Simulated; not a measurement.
The gradient vanishes at this geometry of TiCl3(OH).

```xyz
6

Ti     0.0858     0.3449    -0.5603
Cl    -1.1501    -1.6084    -0.2429
Cl    -1.0305     2.0447    -1.4095
Cl     2.2323     0.0680    -0.9844
O     -0.3073    -0.0804     1.3572
H      0.1699    -0.7688     1.8401
```
Charge 0, spin multiplicity 3.

Q: Is this stationary point a minimum or a saddle point for PBE0/def2-TZVP, unrestricted? Give the evidence from the Hessian.

A: Minimum. Harmonic wavenumbers (cm⁻¹): 62, 92, 103, 103, 271, 328, 405, 412, 496, 513, 606, 3823. Another start of this set ends 7.70 kcal/mol lower at this level (four-coordinate with largest angles of 120° and 116°, with a short Cl···Cl contact of 2.59 Å; that end against this one: O–Ti 1.76 against 2.00 Å; Cl–Ti 2.22/2.38 against 2.20/2.21/2.33 Å; sorted bond angles differing by up to 50°; Cl–Ti–O–H torsions 36/180° against 34/76/176°, perhaps another electronic state; Cs). At this point <S²> = 2.01. The multiplicity was held at 3; other spin states were not compared, and one may lie lower.
